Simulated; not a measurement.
Results of a calculation; reference values are marked as such.
Ar2+, 16 electrons, occupied as [Ne] 3s1.75 3p4 4s0.25 (fractional occupations, a model configuration). Level of theory: non-relativistic Kohn-Sham, XLYP, spin-polarised, spherical densities, point nucleus; open shells are filled with parallel spins first (a radial shooting solver on a logarithmic mesh with Libxc functionals).

Unscreened Slater integrals over Kohn-Sham orbitals (cm^-1). They are taken over the spin-up orbitals.

| integral | value |
|---|---|
| F0(4s,4s) | 56596 |
| F0(4s,3p) | 71113 |
| G1(4s,3p) | 6206.0 |
| F0(4s,3s) | 71902 |
| G0(4s,3s) | 4283.6 |
| F0(4s,2p) | 78817 |
| G1(4s,2p) | 2338.3 |
| F0(3p,3p) | 137410 |
| F2(3p,3p) | 69587 |
| F0(3p,3s) | 143190 |
| G1(3p,3s) | 95531 |
| F0(3p,2p) | 186590 |
| F2(3p,2p) | 34226 |
| G0(3p,2p) | 13757 |
| G2(3p,2p) | 13942 |
| F0(3s,3s) | 149780 |
| F0(3s,2p) | 198820 |
| G1(3s,2p) | 15738 |
| F0(2p,2p) | 533740 |
| F2(2p,2p) | 248430 |

Derived for the open shells (J is the average intra-shell exchange parameter used in DFT+U). 3p: J = F2/5 = 13920 cm^-1; in LS coupling 1D lies 6 F2/25 = 16700 cm^-1 above 3P.

The run behind this needed 0.13 s (wall time) on one thread (processor not recorded).
